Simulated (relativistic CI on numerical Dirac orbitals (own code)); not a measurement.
Mt3+: what numerical and physical settings do to a radial Dirac CI calculation

Reference input:

```
atom Mt  Z=109  charge=3  electrons=106
nucleus A=277  rms_radius_fm=6.0196
hamiltonian dirac-coulomb  breit=on  qed=on  c_scale=1
orbitals kli  potential=per-configuration
slater_scale 1
correlation none
mixing on
grid step=0.0125 r_max=80.9
scf mixing=0.4 start=green max_iterations=150 tolerance=2e-08 node_fill=0.05
configurations
  [Rn] 5f14 6d5 7s
  [Rn] 5f14 6d6
  [Rn] 5f14 6d4 7s2
end
```

Computed lowest total energy -43800.96702 Ha, first excitation 12440.0 cm⁻¹, 42 SCF steps. Runs with settings changed; * marks those that are bad on purpose (the QED terms keep the true α when c is scaled):

```tsv
Changed	Outcome	Lowest level	ΔE (Ha)	First excitation (cm⁻¹)	SCF steps	Message
Slater scale 0.6	converged	6d⁵7s ⁷S3	0.0774	4599.8	42	
Breit term off	converged	6d⁵7s ⁷S3	-71.5	12168.5	42	
node fill of the KLI weights 0.2	converged	6d⁵7s ⁷S3	-0.0324	11961.5	43	
SCF mixing 0.9, SCF tolerance 0.0001, start potential thomas-fermi	converged	6d⁵7s ⁷S3	-3.94e-08	12440.0	24	
end of the grid at 6.47 bohr *	not converged				14	orbital 5f7/2 not found
speed of light × 0.4 *	not converged				1	SCF of 1s2 2s2 2p6 3s2 3p6 3d10 4s2 4p6 4d10 4f14 5s2 5p6 5d10 5f14 6s2 6p6 6d5 7s stopped: an orbital could not be found
```

With so few configurations and no correlation, terms lie too far apart (by 10 to 50 % near neutrality), their order can be wrong, and levels of other configurations are missing.
